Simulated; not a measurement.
Eu3+, 60 electrons, occupied as [Kr] 4d10 4f(5/2: 6, 7/2: 1) 5s2 5p(1/2: 2, 3/2: 3) (not the ground configuration). Method: Dirac Kohn-Sham, BLYP, spin-unpolarised, spherical densities, finite nucleus; Fermi nuclear charge, rms radius 5.1115 fm; computed with a radial shooting solver on a logarithmic mesh with Libxc functionals.

Normalised radial functions P(r) = r R(r) (large component), r in bohr:

r	5p1/2
0.001603	0.0049
0.002429	0.0082
0.003712	0.0144
0.005627	0.0256
0.00853	0.0455
0.01293	0.0793
0.0196	0.1304
0.02995	0.1922
0.0454	0.2238
0.06883	0.1482
0.1043	-0.0843
0.1594	-0.3147
0.2417	-0.1477
0.3664	0.3653
0.5554	0.3698
0.8486	-0.4217
1.286	-0.9392
1.95	-0.6604
2.956	-0.1965
4.517	-0.0187

5p1/2: eigenvalue -52.380 eV, 3 radial nodes at r = 0.0919, 0.274, 0.694 bohr, <r> = 1.52 bohr, 90 % of the charge inside 2.22 bohr.

Timing: the run behind this took 0.31 s of wall time on one thread (processor not recorded).
